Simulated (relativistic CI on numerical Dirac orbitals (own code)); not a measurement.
# Sensitivity of the levels of Ds XCVI to α and to the nuclear radius

These numbers are calculated, not measured: Dirac-Coulomb-Breit CI, orbitals from a KLI potential per configuration, derivatives by finite differences, unscaled Slater integrals, QED left out (own radial code, finite nucleus).

Configurations in the expansion (outside the closed core [Ne]): 3s2 3p3, 3s2 3p2 3d, 3s 3p4, 3s2 3p 3d2, 3p5, 3s 3p3 3d, 3p3 3d2, 3s 3p2 3d2. Levels of other configurations are missing.

With x = (α/α₀)² − 1 an excitation energy changes as ω = ω₀ + qx; K = 2q/ω₀ is the relative enhancement. Terms are leading LS components, so labels can repeat. The field-shift factor is F = δν/δ⟨r²⟩ for the transition from the lowest level.

Lowest level 3s2 3p3 2P°_3/2.

```tsv
Level	ω₀ (cm⁻¹)	q (cm⁻¹)	F (GHz/fm²)
3s2 3p2 3d 2D_3/2	3157452	382500	767
3s2 3p2 3d 2D_5/2	7381886	4.664e+06	1690
3s2 3p3 4S°_3/2	21533321	3.747e+07	-61100
3s2 3p3 2D°_5/2	21663009	3.74e+07	-61200
3s2 3p3 2P°_1/2	21885191	3.746e+07	-61200
3s 3p4 4P_5/2	24364189	3.798e+07	-265000
3s2 3p2 3d 4F_3/2	24553416	3.783e+07	-112000
3s2 3p2 3d 4F_5/2	24613197	3.775e+07	-73900
3s2 3p2 3d 4D_1/2	24650177	3.779e+07	-80200
3s2 3p2 3d 2D_3/2	24748997	3.783e+07	-136000
3s2 3p2 3d 2G_7/2	24750946	3.769e+07	-60000
3s 3p4 2S_1/2	24761793	3.796e+07	-207000
3s2 3p2 3d 2D_5/2	25246557	3.794e+07	-74300
```

At this charge energies of transitions that change n are usually good to better than 1 %, and those within a shell (Δn = 0) to a few per cent.

Q: Which transition from the lowest level has the largest |K|?

A: 3s2 3p3 4S°_3/2 at 21533321 cm⁻¹, K = 3.48.
